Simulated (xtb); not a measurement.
The multiplicity was assumed; other spin states weren't computed.

The numbers are results of GFN2-xTB run with xtb, not measurements.

```
xtb start.xyz --ohess tight --gfn 2 --chrg 0 --uhf 0 --iterations 400

# start.xyz
18

Mo     0.000200    -0.001200     1.191800
Mo    -0.000700     0.002800    -1.192000
O      1.981000    -0.005100     1.105100
O      1.980100    -0.002100    -1.107000
C      2.567100    -0.003200    -0.001200
H      3.674000    -0.001600    -0.001800
O      0.003900     1.979500     1.109200
O      0.001500     1.983200    -1.102800
C      0.002300     2.567800     0.004200
H      0.004200     3.674700     0.006100
O     -1.980400    -0.002800     1.107100
O     -1.981300     0.001700    -1.104800
C     -2.567400     0.002000     0.001400
H     -3.674300     0.004300     0.002000
O     -0.000400    -1.981800     1.102600
O     -0.003100    -1.978200    -1.109400
C     -0.002900    -2.566500    -0.004400
H     -0.003700    -3.673500    -0.006100
```

Output:

```
[...]
        44                         -0.2699800              -7.3465
        45                         -0.2642427              -7.1904
        46                         -0.2642253              -7.1899
        47                         -0.2575961              -7.0095
        48                         -0.2054558              -5.5907
        49                         -0.0558251              -1.5191
        50                         -0.0173268              -0.4715
        51                          0.0109084               0.2968
       ...                                ...                  ...
        70                          4.0856078             111.1750
      -------------------------------------------------------------
                  HL-Gap            0.0676708 Eh            1.8414 eV
             Fermi-level           -0.3234569 Eh           -8.8017 eV

     #   Z          covCN         q      C6AA      α(0)
     1  42 Mo       5.070     0.417   369.317    39.526
     2  42 Mo       5.071     0.417   369.307    39.525
     3   8 O        1.657    -0.307    19.125     5.904
     4   8 O        1.657    -0.307    19.125     5.904
     5   6 C        3.076     0.327    21.389     7.583
     6   1 H        0.922     0.077     2.010     2.217
     7   8 O        1.657    -0.307    19.125     5.904
     8   8 O        1.657    -0.307    19.125     5.904
     9   6 C        3.076     0.327    21.389     7.583
    10   1 H        0.922     0.077     2.010     2.217
    11   8 O        1.657    -0.307    19.125     5.904
    12   8 O        1.657    -0.307    19.125     5.904
    13   6 C        3.076     0.327    21.389     7.583
    14   1 H        0.922     0.077     2.010     2.217
    15   8 O        1.657    -0.307    19.125     5.904
    16   8 O        1.657    -0.307    19.125     5.904
    17   6 C        3.076     0.327    21.389     7.583
    18   1 H        0.922     0.077     2.009     2.217

 Mol. C6AA /au·bohr⁶  :       9340.289224
 Mol. C8AA /au·bohr⁸  :     466189.972952
 Mol. α(0) /au        :        165.478135

Wiberg/Mayer (AO) data.
largest (>0.10) Wiberg bond orders for each atom

 ---------------------------------------------------------------------------
     #   Z sym  total        # sym  WBO       # sym  WBO       # sym  WBO
 ---------------------------------------------------------------------------
     1  42 Mo   6.571 --     2 Mo   3.106     7 O    0.701     3 O    0.701
                            11 O    0.701    15 O    0.701
     2  42 Mo   6.571 --     1 Mo   3.106    12 O    0.701     8 O    0.701
                            16 O    0.701     4 O    0.701
     3   8 O    2.397 --     5 C    1.388     1 Mo   0.701     4 O    0.170
     4   8 O    2.397 --     5 C    1.388     2 Mo   0.701     3 O    0.170
     5   6 C    3.923 --     4 O    1.388     3 O    1.388     6 H    0.893
     6   1 H    0.990 --     5 C    0.893
     7   8 O    2.397 --     9 C    1.388     1 Mo   0.701     8 O    0.170
     8   8 O    2.397 --     9 C    1.388     2 Mo   0.701     7 O    0.170
     9   6 C    3.923 --     8 O    1.388     7 O    1.388    10 H    0.893
    10   1 H    0.990 --     9 C    0.893
    11   8 O    2.397 --    13 C    1.388     1 Mo   0.701    12 O    0.170
    12   8 O    2.397 --    13 C    1.388     2 Mo   0.701    11 O    0.170
    13   6 C    3.923 --    11 O    1.388    12 O    1.388    14 H    0.893
    14   1 H    0.990 --    13 C    0.893
    15   8 O    2.397 --    17 C    1.388     1 Mo   0.701    16 O    0.170
    16   8 O    2.397 --    17 C    1.388     2 Mo   0.701    15 O    0.170
    17   6 C    3.923 --    16 O    1.388    15 O    1.388    18 H    0.893
    18   1 H    0.990 --    17 C    0.893
 ---------------------------------------------------------------------------

Topologies differ in total number of bonds
Writing topology from bond orders to xtbtopo.mol

molecular dipole:
                 x           y           z       tot (Debye)
 q only:       -0.000       0.001       0.000
   full:       -0.000       0.001       0.000       0.003
molecular quadrupole (traceless):
                xx          xy          yy          xz          yz          zz
 q only:        6.074       0.002       6.074      -0.010       0.030     -12.148
  q+dip:        5.184      -0.001       5.183      -0.004       0.025     -10.367
   full:        5.815       0.001       5.815      -0.006       0.029     -11.630

           -------------------------------------------------
          |                Geometry Summary                 |
           -------------------------------------------------

      molecular mass/u    :      371.9895230
   center of mass at/Å    :       -0.0000210       0.0000810       0.0001611
  moments of inertia/u·Å² :        0.8655589E+03   0.8656609E+03   0.8729805E+03
rotational constants/cm⁻¹ :        0.1947601E-01   0.1947371E-01   0.1931043E-01

 * 21 selected distances

     #   Z          #   Z                                           value/Å
     1  42 Mo       2  42 Mo                                      2.3834361 (max)
     1  42 Mo       3   8 O                                       1.9821853
     2  42 Mo       4   8 O                                       1.9822089
     3   8 O        5   6 C                                       1.2519642
     4   8 O        5   6 C                                       1.2519731
     5   6 C        6   1 H                                       1.1068900
     1  42 Mo       7   8 O                                       1.9821905
     2  42 Mo       8   8 O                                       1.9821532
     7   8 O        9   6 C                                       1.2519699
     8   8 O        9   6 C                                       1.2519536
     9   6 C       10   1 H                                       1.1068829 (min)
     1  42 Mo      11   8 O                                       1.9822277
     2  42 Mo      12   8 O                                       1.9821296
    11   8 O       13   6 C                                       1.2519812
    12   8 O       13   6 C                                       1.2519491
    13   6 C       14   1 H                                       1.1068852
     1  42 Mo      15   8 O                                       1.9822214
     2  42 Mo      16   8 O                                       1.9821957
    15   8 O       17   6 C                                       1.2519795
    16   8 O       17   6 C                                       1.2519644
    17   6 C       18   1 H                                       1.1068944

 * 4 distinct bonds (by element types)

   Z      Z             #   av. dist./Å        max./Å        min./Å
   1 H    6 C           4     1.1068881     1.1068944     1.1068829
   6 C    8 O           8     1.2519669     1.2519812     1.2519491
   8 O   42 Mo          8     1.9821890     1.9822277     1.9821296
  42 Mo  42 Mo          1     2.3834361     2.3834361     2.3834361

           -------------------------------------------------
          |               Frequency Printout                |
           -------------------------------------------------
 projected vibrational frequencies (cm⁻¹)
eigval :       -0.00    -0.00    -0.00     0.00     0.00     0.00
eigval :      103.66   103.67   114.15   182.28   192.12   220.61
eigval :      220.62   262.85   276.52   285.45   313.56   325.56
eigval :      330.77   330.79   347.98   348.00   397.66   404.12
eigval :      437.99   438.00   449.22   466.27   485.91   485.91
eigval :      709.50   709.52   728.63   755.40   844.72   847.41
eigval :      851.33   851.35  1258.88  1262.25  1262.25  1283.05
eigval :     1306.10  1308.74  1308.81  1308.84  1486.56  1540.61
eigval :     1545.23  1545.23  2789.69  2789.82  2792.10  2794.99
 reduced masses (amu)
   1: 42.43   2: 55.19   3: 52.10   4: 46.34   5: 25.19   6: 42.05   7: 23.77   8: 23.76
   9: 12.20  10: 16.00  11: 13.92  12: 37.74  13: 37.75  14: 37.26  15: 14.88  16: 16.00
  17: 15.45  18:  9.56  19: 36.18  20: 36.17  21: 35.36  22: 35.36  23: 15.74  24: 11.06
  25: 28.43  26: 28.43  27: 94.23  28: 31.78  29: 17.70  30: 17.70  31: 14.65  32: 14.65
  33: 14.29  34: 15.48  35:  5.76  36:  5.85  37:  5.27  38:  5.27  39: 14.17  40: 14.17
  41: 14.17  42: 14.11  43:  2.12  44:  2.21  45:  2.22  46:  2.35  47: 13.00  48: 13.24
  49: 13.26  50: 13.26  51:  1.68  52:  1.68  53:  1.67  54:  1.70
 IR intensities (km·mol⁻¹)
   1:  0.02   2:  0.01   3:  0.07   4:  0.00   5:  0.00   6:  0.00   7:  1.22   8:  1.20
   9:  0.00  10:  0.00  11:  0.00  12:  0.00  13:  0.00  14: 49.33  15:  0.00  16:  0.00
  17:  0.00  18:  0.01  19: 26.66  20: 26.65  21:  0.00  22:  0.00  23:  0.00  24:  0.00
  25:  0.00  26:  0.00  27:  0.00  28:111.14  29: 41.92  30: 41.90  31: 93.78  32: 93.76
  33:  0.00  34:  0.00  35:  0.00  36:  0.00  37:  7.33  38:  7.00  39:  0.00  40:  6.29
  41:  6.34  42:  0.00  43:  0.00  44:  0.01  45:  0.08  46:  0.87  47:173.75  48:  0.00
  49:  0.00  50:  0.00  51: 27.20  52: 27.04  53:  0.01  54:  0.00
 Raman intensities (Ä⁴*amu⁻¹)
   1:  0.00   2:  0.00   3:  0.00   4:  0.00   5:  0.00   6:  0.00   7:  0.00   8:  0.00
   9:  0.00  10:  0.00  11:  0.00  12:  0.00  13:  0.00  14:  0.00  15:  0.00  16:  0.00
  17:  0.00  18:  0.00  19:  0.00  20:  0.00  21:  0.00  22:  0.00  23:  0.00  24:  0.00
Molecule has the following symmetry elements: (i) (C4) 5*(C2) (S4) 5*(sigma)
It seems to be the D4h point group
  25:  0.00  26:  0.00  27:  0.00  28:  0.00  29:  0.00  30:  0.00  31:  0.00  32:  0.00
  33:  0.00  34:  0.00  35:  0.00  36:  0.00  37:  0.00  38:  0.00  39:  0.00  40:  0.00
  41:  0.00  42:  0.00  43:  0.00  44:  0.00  45:  0.00  46:  0.00  47:  0.00  48:  0.00
  49:  0.00  50:  0.00  51:  0.00  52:  0.00  53:  0.00  54:  0.00
 output can be read by thermo (or use thermo option).
 writing <g98.out> molden fake output.
 recommended (thermochemical) frequency scaling factor: 1.0
           -------------------------------------------------
          |             Thermodynamic Functions             |
           -------------------------------------------------

d4h symmetry found (for desy threshold:  0.10E+00) used in thermo

          ...................................................
          :                      SETUP                      :
          :.................................................:
          :  # frequencies                          48      :
          :  # imaginary freq.                       0      :
          :  linear?                             false      :
          :  only rotor calc.                    false      :
          :  symmetry                              d4h      :
          :  rotational number                       8      :
          :  scaling factor                  1.0000000      :
          :  rotor cutoff                   50.0000000 cm⁻¹ :
          :  imag. cutoff                  -20.0000000 cm⁻¹ :
          :.................................................:

    mode    ω/cm⁻¹     T·S(HO)/kcal·mol⁻¹    T·S(FR)/kcal·mol⁻¹   T·S(vib)
   ------------------------------------------------------------------------
       1    103.66    -1.00905 ( 94.86%)    -0.84052 (  5.14%)    -1.00039
       2    103.67    -1.00897 ( 94.87%)    -0.84048 (  5.13%)    -1.00033
       3    114.15    -0.95320 ( 96.45%)    -0.81195 (  3.55%)    -0.94819
       4    182.28    -0.68721 ( 99.44%)    -0.67332 (  0.56%)    -0.68713
       5    192.12    -0.65811 ( 99.54%)    -0.65776 (  0.46%)    -0.65811
       6    220.61    -0.58262 ( 99.74%)    -0.61680 (  0.26%)    -0.58271
       7    220.62    -0.58257 ( 99.74%)    -0.61677 (  0.26%)    -0.58266
       8    262.85    -0.48980 ( 99.87%)    -0.56490 (  0.13%)    -0.48990
       9    276.52    -0.46365 ( 99.89%)    -0.54988 (  0.11%)    -0.46374
      10    285.45    -0.44746 ( 99.91%)    -0.54046 (  0.09%)    -0.44754
   ------------------------------------------------------------------------

   temp. (K)  partition function   enthalpy   heat capacity  entropy
                                   cal/mol     cal/K/mol   cal/K/mol   J/K/mol
 298.15  VIB  0.328E+04             6879.245     45.726     39.091
         ROT  0.244E+06              888.752      2.981     27.634
         INT  0.801E+09             7767.997     48.707     66.725
         TR   0.694E+28             1481.254      4.968     43.614
         TOT                        9249.2514    53.6747   110.3392   461.6593

       T/K    H(0)-H(T)+PV         H(T)/Eh          T*S/Eh         G(T)/Eh
   ------------------------------------------------------------------------
    298.15    0.147396E-01    0.109066E+00    0.524257E-01    0.566407E-01
   ------------------------------------------------------------------------

         :::::::::::::::::::::::::::::::::::::::::::::::::::::
         ::                  THERMODYNAMIC                  ::
         :::::::::::::::::::::::::::::::::::::::::::::::::::::
         :: total free energy         -47.538845923870 Eh   ::
         ::.................................................::
         :: total energy              -47.595486641670 Eh   ::
         :: zero point energy           0.094326822703 Eh   ::
         :: G(RRHO) w/o ZPVE           -0.037686104903 Eh   ::
         :: G(RRHO) contrib.            0.056640717800 Eh   ::
         :::::::::::::::::::::::::::::::::::::::::::::::::::::

optimized geometry written to: xtbopt.xyz

           -------------------------------------------------
          | TOTAL ENERGY              -47.595486641670 Eh   |
          | TOTAL ENTHALPY            -47.486420198613 Eh   |
          | TOTAL FREE ENERGY         -47.538845923870 Eh   |
          | GRADIENT NORM               0.000485069830 Eh/α |
          | HOMO-LUMO GAP               1.841416931818 eV   |
           -------------------------------------------------

------------------------------------------------------------------------
```

Cost: very roughly 4 core-seconds.
